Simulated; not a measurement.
Problem. The astatine ion At52+, configuration [Ar] 3d10 4s2 4p3. Calculated with a radial shooting solver on a logarithmic mesh with Libxc functionals: scalar-relativistic Kohn-Sham, LDA (Slater exchange, Perdew-Zunger correlation), spin-polarised, spherical densities, finite nucleus; open shells are filled with parallel spins first (spin-orbit coupling, left out, can overturn this in heavy ions); Fermi nuclear charge, rms radius 5.5391 fm. Some entries of the table are withheld. Estimate them.

| orbital | occ. | eigenvalue (hartree) | <1/r> (bohr^-1) |
|---|---|---|---|
| 1s up | 1 | -3625.196 | 107.1 |
| 1s down | 1 | -3625.042 | 107.1 |
| 2s up | 1 | -742.3390 | 25.23 |
| 2s down | 1 | -742.2449 | 25.23 |
| 2p up | 3 | -647.5775 | 21.89 |
| 2p down | 3 | -647.4512 | 21.88 |
| 3s up | 1 | -255.0660 | 9.501 |
| 3s down | 1 | -254.9252 | 9.503 |
| 3p up | 3 | -227.9590 | 8.548 |
| 3p down | 3 | -227.8030 | 8.551 |
| 3d up | 5 | (1) | 7.999 |
| 3d down | 5 | (2) | 8.002 |
| 4s up | 1 | -123.3811 | 4.651 |
| 4s down | 1 | -122.7966 | 4.655 |
| 4p up | 3 | -113.1743 | 4.283 |
| 4p down | 0 | -112.5882 | 4.285 |

Solution. 
(1) 3d up eigenvalue (hartree): -202.5100
(2) 3d down eigenvalue (hartree): -202.3689

Cost: the run behind this took 0.21 s on one thread (processor not recorded).
